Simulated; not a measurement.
Problem. Fl, 114 electrons, occupied as [Rn] 5f13.5 6d10 7s2 7p2.5 (fractional occupations, a model configuration). Calculated with a radial shooting solver on a logarithmic mesh with Libxc functionals: non-relativistic Kohn-Sham, PBE, spin-polarised, spherical densities, point nucleus; open shells are filled with parallel spins first (spin-orbit coupling, left out, can overturn this in heavy ions); relativity is left out, which matters for an element this heavy. Some entries of the table are withheld. Estimate them.

| orbital | occ. | eigenvalue (eV) | r(max) (bohr) | <1/r> (bohr^-1) |
|---|---|---|---|---|
| 1s up | 1 | -156806.4 | 0.008801 | 113.4 |
| 1s down | 1 | -156806.4 | 0.008801 | 113.4 |
| 2s up | 1 | -28425.79 | 0.04735 | 27.14 |
| 2s down | 1 | -28425.77 | 0.04735 | 27.14 |
| 2p up | 3 | -27693.89 | 0.03655 | 27.20 |
| 2p down | 3 | -27693.87 | 0.03655 | 27.20 |
| 3s up | 1 | -7717.806 | 0.1263 | 10.89 |
| 3s down | 1 | -7717.593 | 0.1263 | 10.89 |
| 3p up | 3 | -7342.577 | 0.1178 | 10.87 |
| 3p down | 3 | -7342.376 | 0.1178 | 10.87 |
| 3d up | 5 | -6640.857 | 0.09106 | 10.85 |
| 3d down | 5 | -6640.702 | 0.09106 | 10.85 |
| 4s up | 1 | -2210.615 | 0.2681 | 5.144 |
| 4s down | 1 | -2210.518 | 0.2681 | 5.144 |
| 4p up | 3 | -2024.576 | 0.2635 | 5.081 |
| 4p down | 3 | -2024.475 | 0.2635 | 5.081 |
| 4d up | 5 | -1674.498 | 0.2493 | 4.960 |
| 4d down | 5 | -1674.388 | 0.2493 | 4.960 |
| 4f up | 7 | -1180.626 | 0.2036 | 4.789 |
| 4f down | 7 | -1180.463 | 0.2037 | 4.789 |
| 5s up | 1 | -560.4254 | 0.5219 | 2.559 |
| 5s down | 1 | -559.9193 | 0.5219 | 2.559 |
| 5p up | 3 | -477.9427 | 0.5290 | 2.480 |
| 5p down | 3 | -477.4352 | 0.5290 | 2.480 |
| 5d up | 5 | -327.4110 | 0.5434 | 2.312 |
| 5d down | 5 | -326.9033 | 0.5433 | 2.312 |
| 5f up | 7 | -132.7090 | 0.5709 | 2.002 |
| 5f down | 6.5 | -132.2162 | 0.5709 | 2.002 |
| 6s up | 1 | -99.9244 | 1.035 | 1.188 |
| 6s down | 1 | -99.7044 | 1.036 | 1.187 |
| 6p up | 3 | -71.3714 | 1.092 | (1) |
| 6p down | 3 | -71.1751 | 1.093 | (2) |
| 6d up | 5 | -25.4893 | 1.261 | 0.8823 |
| 6d down | 5 | -25.2320 | 1.261 | 0.8860 |
| 7s up | 1 | -9.7776 | 2.456 | (3) |
| 7s down | 1 | -8.5108 | 2.417 | (4) |
| 7p up | 2.5 | -4.5380 | (5) | 0.3543 |
| 7p down | 0 | -3.1936 | (6) | 0.3511 |

Solution. 
(1) 6p up <1/r> (bohr^-1): 1.099
(2) 6p down <1/r> (bohr^-1): 1.098
(3) 7s up <1/r> (bohr^-1): 0.4402
(4) 7s down <1/r> (bohr^-1): 0.4465
(5) 7p up r(max) (bohr): 2.929
(6) 7p down r(max) (bohr): 2.901

Cost: the calculation behind this took 0.37 s of wall time on one thread (processor not recorded).
